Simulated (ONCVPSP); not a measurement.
## Logarithmic derivatives: plutonium, ONCV

ONCVPSP 4.0.1 input, shortened (lines: element, Z, core and valence counts, functional; n l f; lmax; l rc ep ncon nbas qcut; lloc lpopt rc5 dvloc0; l nproj debl; icmod fcfact rcfact), LDA (Perdew-Zunger), scalar-relativistic:

```
  Pu 94.00   13    5        3      upf
    1    0    2.00
    2    0    2.00
    2    1    6.00
    3    0    2.00
    3    1    6.00
    3    2   10.00
    4    0    2.00
    4    1    6.00
    4    2   10.00
    4    3   14.00
    5    0    2.00
    5    1    6.00
    5    2   10.00
    5    3    6.00
    6    0    2.00
    6    1    6.00
    7    0    1.50
    7    1    0.50
    3
    0    2.60    0.00    3    8    4.80
    1    2.35    0.00    4    7    4.80
    2    2.20    0.35    3    6    3.70
    3    1.35    0.00    3    8   11.70
    4    3    0.95    6.00
    0    2    1.10
    1    2    1.20
    2    2    0.70
    3    2    1.20
    3    2.25    1.10
```

In the d channel the program set the typed energies aside and used 0.050, 0.750 Ha.

The phase is arctan(r·R′/R) of the radial function R(r), unwrapped; energies in Ha, scanned from -3 to 5 Ha. A pole is an energy at which the radial function vanishes at the test radius. The pseudo phase is shifted by a multiple of π to meet the all-electron one at the reference energy, and phase errors are pseudo minus all-electron; the curves can meet again beyond the range given. Levels narrower than the energy grid can be missing from the lists of poles. Where the grid stepped over a known ghost or core level, its pole and its step of π were put in at the level’s energy.

For each channel, where are the poles, and over which energies does the pseudopotential scatter like the atom?

```
channel  radius (bohr)  reference energy (Ha)  poles, all-electron       poles, pseudo  unbroken range about the reference energy with phases within 0.05 rad  phase error 1 Ha above the reference energy (rad)
      s           2.63                  -0.17          -1.76, 2.11         -1.76, 2.02                                                              below 2.9                                             -0.003
      p           2.38                  -0.05          -0.37, 4.67  -0.39, -0.37, 4.65                                                             above -0.4                                             +0.002
      d           2.23                   0.05                 1.67          1.66, 2.50                                                              below 2.3                                             -0.000
      f           1.37                  -0.11                 1.80                1.80                                                        the whole range                                             -0.000
```

Note: ghosts flagged at negative energy: s at -130.4 eV, p at -10.5 eV; GHOST(+) flagged for d at 67.0 eV. A true bound ghost makes a file unfit for plane-wave use.

Phases in the d channel:

```json
{"E (Ha)": "-2.98", "all-electron": "1.330", "pseudo": "1.325"}
{"E (Ha)": "-2.76", "all-electron": "1.315", "pseudo": "1.312"}
{"E (Ha)": "-2.54", "all-electron": "1.298", "pseudo": "1.295"}
{"E (Ha)": "-2.32", "all-electron": "1.278", "pseudo": "1.276"}
{"E (Ha)": "-2.10", "all-electron": "1.254", "pseudo": "1.252"}
{"E (Ha)": "-1.88", "all-electron": "1.224", "pseudo": "1.222"}
{"E (Ha)": "-1.66", "all-electron": "1.186", "pseudo": "1.184"}
{"E (Ha)": "-1.44", "all-electron": "1.136", "pseudo": "1.134"}
{"E (Ha)": "-1.22", "all-electron": "1.065", "pseudo": "1.064"}
{"E (Ha)": "-1.00", "all-electron": "0.961", "pseudo": "0.959"}
{"E (Ha)": "-0.78", "all-electron": "0.793", "pseudo": "0.792"}
{"E (Ha)": "-0.56", "all-electron": "0.503", "pseudo": "0.502"}
{"E (Ha)": "-0.34", "all-electron": "0.021", "pseudo": "0.021"}
{"E (Ha)": "-0.12", "all-electron": "-0.538", "pseudo": "-0.538"}
{"E (Ha)": "0.10", "all-electron": "-0.929", "pseudo": "-0.929"}
{"E (Ha)": "0.32", "all-electron": "-1.154", "pseudo": "-1.154"}
{"E (Ha)": "0.54", "all-electron": "-1.290", "pseudo": "-1.290"}
{"E (Ha)": "0.76", "all-electron": "-1.379", "pseudo": "-1.379"}
{"E (Ha)": "0.98", "all-electron": "-1.443", "pseudo": "-1.443"}
{"E (Ha)": "1.20", "all-electron": "-1.492", "pseudo": "-1.493"}
{"E (Ha)": "1.42", "all-electron": "-1.532", "pseudo": "-1.533"}
{"E (Ha)": "1.64", "all-electron": "-1.567", "pseudo": "-1.569"}
{"E (Ha)": "1.86", "all-electron": "-1.598", "pseudo": "-1.602"}
{"E (Ha)": "2.08", "all-electron": "-1.628", "pseudo": "-1.640"}
{"E (Ha)": "2.30", "all-electron": "-1.659", "pseudo": "-1.719"}
{"E (Ha)": "2.52", "all-electron": "-1.691", "pseudo": "-4.733"}
{"E (Ha)": "2.74", "all-electron": "-1.728", "pseudo": "-4.816"}
{"E (Ha)": "2.96", "all-electron": "-1.773", "pseudo": "-4.861"}
{"E (Ha)": "3.18", "all-electron": "-1.831", "pseudo": "-4.908"}
{"E (Ha)": "3.40", "all-electron": "-1.913", "pseudo": "-4.965"}
{"E (Ha)": "3.62", "all-electron": "-2.042", "pseudo": "-5.043"}
{"E (Ha)": "3.84", "all-electron": "-2.274", "pseudo": "-5.164"}
{"E (Ha)": "4.06", "all-electron": "-2.736", "pseudo": "-5.375"}
{"E (Ha)": "4.28", "all-electron": "-3.445", "pseudo": "-5.793"}
{"E (Ha)": "4.50", "all-electron": "-3.957", "pseudo": "-6.484"}
{"E (Ha)": "4.72", "all-electron": "-4.214", "pseudo": "-7.042"}
{"E (Ha)": "4.94", "all-electron": "-4.352", "pseudo": "-7.327"}
```

The phases are scanned on a grid, which can step over a narrow ghost, so a range of agreement may be shorter than given.

The ONCVPSP run behind this took 4.4 s on one thread (processor not recorded).
